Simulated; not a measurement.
Bh3+, 104 electrons, occupied as [Rn] 5f14 6d4.

All-electron calculation, scalar-relativistic Kohn-Sham, PBE, spin-unpolarised, spherical densities, finite nucleus; Fermi nuclear charge, rms radius 5.97 fm (estimated from 0.836 A^(1/3) + 0.57 fm). Program: a radial shooting solver on a logarithmic mesh with Libxc functionals.

Energy parts (eV):
part                       energy
total                 -1128668.70
kinetic                1439488.80
electron-nucleus      -2956387.12
Hartree                 405218.27
exchange-correlation    -16988.66

Orbitals (lengths in bohr, moments of r in powers of bohr):
orbital,occ.,eigenvalue (eV),<r>,<r^4>
1s,2,-169893.1,0.01069,8.308e-08
2s,2,-33845.73,0.04483,0.00001044
2p,6,-26239.72,0.04412,0.00001160
3s,2,-8968.823,0.1165,0.0003689
3p,6,-6924.114,0.1247,0.0005119
3d,10,-5557.276,0.1146,0.0004075
4s,2,-2509.337,0.2489,0.006968
4p,6,-1846.197,0.2757,0.01076
4d,10,-1325.377,0.2847,0.01311
4f,14,-823.3477,0.2720,0.01239
5s,2,-636.7217,0.4966,0.1056
5p,6,-419.4220,0.5696,0.1871
5d,10,-234.5054,0.6489,0.3372
5f,14,-65.0425,0.8283,1.174
6s,2,-126.2574,1.051,2.148
6p,6,-72.2416,1.319,5.553
6d,4,-30.8439,1.900,27.00

The highest occupied level is 6d at -30.844 eV. For comparison, the ionisation energy in NIST's Atomic Spectra Database is 37.3 eV (semi-empirical). In exact Kohn-Sham theory the highest level is minus the ionisation energy, but local and semilocal functionals leave it too shallow, through self-interaction and a potential that decays too fast; potentials with the right tail come closer. Summed over all electrons, <r^2> = 52.55 bohr^2, which gives a Langevin (diamagnetic) susceptibility term of -41.6 x 10^-6 cm^3/mol. The electron density at the nucleus is 2.567e+07 e/bohr^3 (large components only). The density falls to 0.001 e/bohr^3 at r = 3.65 bohr.

Beside tabulated values, note that spin-unpolarised runs miss the spin-polarisation part of the exchange energy of open shells, and scalar-relativistic runs lack spin-orbit coupling.

The calculation behind this took 0.24 s of wall time on one thread (processor not recorded).
